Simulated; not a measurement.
C3H9AlO2, SMILES `C[CH2][Al]([OH])[O]C`, charge 0, multiplicity 1.

Give a relaxed structure at PBE0-D4/def2-TZVP. (Estimate.)

Computed: 
Z-matrix (Å, degrees):
```
C
C 1 1.528
H 1 1.093 2 111.8
H 1 1.093 2 111.8 3 -119.8
H 1 1.094 2 111.9 3 120.1
Al 2 1.949 1 117.2 3 59.8
H 2 1.097 1 110.2 3 -62.9
H 2 1.097 1 110.2 3 -177.5
O 6 1.686 2 125.3 1 -0.2
O 6 1.696 2 117.8 1 179.8
C 9 1.392 6 140.6 2 -0.1
H 10 0.956 6 122.0 2 -180.0
H 11 1.096 9 110.3 6 121.4
H 11 1.096 9 110.3 6 -119.9
H 11 1.097 9 112.8 6 0.8
```
Point group Cs.
This is one stationary point; other conformers may exist.

Wall-clock time of a run on this molecule: PBE0-D4/def2-TZVP vibrational analysis, 2.3 min. It ran on one NVIDIA H100 GPU, with 2 threads of AMD EPYC 7R13. Shared host and GPU; development build.
